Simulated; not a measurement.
Reactions of `C[O][Al]([F])[O]C`.

Computed with an electronic-structure code on PBE0-D4/def2-TZVP structures; ΔE is electronic, products minus reactants. CBS: MP2 limit from def2 TZ/QZ plus the TZ coupled-cluster correction, frozen cores. This one scheme is used for every species. DFT in def2-TZVPP. Triplets are unrestricted, without spin–orbit coupling. One conformer a species, not always the lowest.

| reaction | HF/CBS(def2) (eV) | PBE-D4 (eV) | ωB97M-V (eV) |
| --- | --- | --- | --- |
| `C[O][Al]([F])[O]C` + silanol → `C[O][Al]([F])[O][SiH3]` + CH₃OH | -0.40 | -0.29 | -0.32 |
| `C[O][Al]([F])[O]C` + `N[Si](N)(F)F` → `CN[Si](N)(F)F` + `C[O][Al]([OH])[F]` | -0.15 | -0.27 | -0.26 |
| `C[O][Al]([F])[O]C` + HCl → `C[O][Al]([F])[Cl]` + CH₃OH | -0.38 | -0.39 | -0.37 |
| `C[O][Al]([F])[O]C` → `C[O][AlH][F]` + `C=O` | 2.15 | 2.21 | 2.29 |
| `C[O][Al]([F])[O]C` → `[CH2]` (triplet) + `C[O][Al]([OH])[F]` | 2.45 | 3.91 | 3.87 |
| `C[O][Al]([F])[O]C` + `CCSS` → `CCSSC` + `C[O][Al]([OH])[F]` | -0.51 | -0.72 | -0.69 |
| `C[O][Al]([F])[O]C` + `[NH2][Al]([OH])[OH]` → `C[NH][Al]([OH])[OH]` + `C[O][Al]([OH])[F]` | -0.11 | -0.23 | -0.21 |
| `C[O][Al]([F])[O]C` + NH₃ → `C[O][Al]([NH2])[O]C` + H–F | 1.07 | 0.92 | 0.95 |

(1) Give the CCSD(T)/CBS values in the same order. (An estimate is asked.)

Largest T1 diagnostic: 0.015, for `C=O`.

## Answers

(1) The calculation gave: -0.34, -0.28, -0.37, 2.33, 3.81, -0.73, -0.23, 0.95 eV.

Wall times of runs on species here (2 to 14 atoms): PBE-D4/def2-TZVPP single point (19 runs), 0.2 to 11 s each on 2 to 4 threads, plus one NVIDIA H100 GPU for one of the runs; PBE0-D4/def2-TZVP vibrational analysis (16 runs), 1.2 s to 6.4 min each on 2 to 4 threads. They ran on various AMD EPYC, Arm Neoverse and Intel Xeon processors (where recorded). Some hosts and some GPUs were shared with other jobs. The program was a development build.
